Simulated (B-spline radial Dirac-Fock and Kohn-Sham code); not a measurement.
Fr²⁺: scattering cross sections and density moments

System: the Fr²⁺ ion, [Xe] 4f14 5d10 6s2 6p5.

These are calculated numbers from a B-spline atomic structure program; the model is Dirac-Fock orbitals of the configuration average with a finite nucleus.

```
Sum of ⟨r⟩                          : 46.85 bohr
Sum of ⟨r²⟩                         : 57.35 bohr²
Sum of ⟨1/r⟩                        : 712.47 per bohr
Langevin diamagnetic susceptibility : -45.4 × 10⁻⁶ cm³/mol
Lamb shielding (α²/3)Σ⟨1/r⟩         : 12650 ppm
```

Coherent scattering is the Thomson cross section weighted by f₀², without anomalous dispersion; incoherent scattering is Klein-Nishina weighted by S. The Lamb formula is the non-relativistic shielding expression. Electron correlation is left out.

| hν (keV) | coherent (b) | incoherent (b) | incoherent per electron (b) |
| --- | --- | --- | --- |
| 2 | 4301 | 2.744 | 0.0323 |
| 5 | 3128 | 8.410 | 0.0989 |
| 8.0478 | 2308 | 12.87 | 0.151 |
| 17.4793 | 1094 | 22.12 | 0.260 |
| 20 | 928.4 | 23.74 | 0.279 |
| 200 | 25.42 | 31.78 | 0.374 |
| 500 | 4.683 | 23.91 | 0.281 |
| 1000 | 1.231 | 17.75 | 0.209 |

Incoherent scattering overtakes coherent scattering between 20 and 200 keV.
